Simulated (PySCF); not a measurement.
Computed properties of HNSi, SMILES [Si-]#[NH+]

HNSi, SMILES [NH+]#[Si-]. Coordinates come from a PBE0-D3(BJ)/def2-TZVPD optimisation. The values are those of a single conformer. All values are computed for the isolated molecule unless a solvent is named; none is compared with measurement here.

**Structure.** The optimised structure has C∞v symmetry. All 4 harmonic modes at PBE0-D3(BJ)/def2-TZVPD (PySCF) are real, so it is a minimum.

**Vibrations.** The strongest infrared lines (harmonic, unscaled, degenerate partners summed) lie at 546 cm⁻¹ (335 km/mol, H 83 %, N 16 %), 3767 cm⁻¹ (86 km/mol, H 92 %, N 8 %), 1254 cm⁻¹ (68 km/mol, N 59 %, Si 35 %). The softest mode is at 546 cm⁻¹ and the zero-point energy is 8.7 kcal/mol.

**Electronic structure.** M06-2X/def2-TZVPD (PySCF) places the frontier levels at -9.34 and -0.43 eV, a gap of 8.91 eV, and gives a dipole moment of 0.56 D and a mean polarisability of 36.0 bohr³. PBE/def2-TZVPD (PySCF) at the same geometry gives -6.89 and -2.09 eV, so its gap is 4.11 eV narrower. An orbital gap is neither the optical nor the fundamental gap.

**Excitations.** TDA-M06-2X/def2-TZVPD (PySCF) has S1 at 4.70 eV (264 nm, f = 0.000, dark); the most intense of the 10 singlets computed lies at 7.50 eV (f = 0.37). Strengths of degenerate partners are summed. T1 (TDA) is at 4.16 eV, 0.54 eV under S1. TDA-PBE/def2-TZVPD (PySCF) puts S1 at 4.80 eV. No vertical singlet excitation falls in the visible range (under 3.1 eV).

**NMR.** GIAO shifts at HF/pcSseg-2 (PySCF) (non-relativistic, atoms alike by connectivity averaged): ¹H at 1.8 ppm against TMS; ²⁹Si at -27.4 ppm against TMS.

**Solvation.** SMD-B3LYP/def2-SVP (PySCF) gives -1.4 kcal/mol in water, -1.4 kcal/mol in cyclohexanone, -1.4 kcal/mol in chlorobenzene (1 M in both phases, gas-phase geometry); the differences between these solvents are too small to rank them.
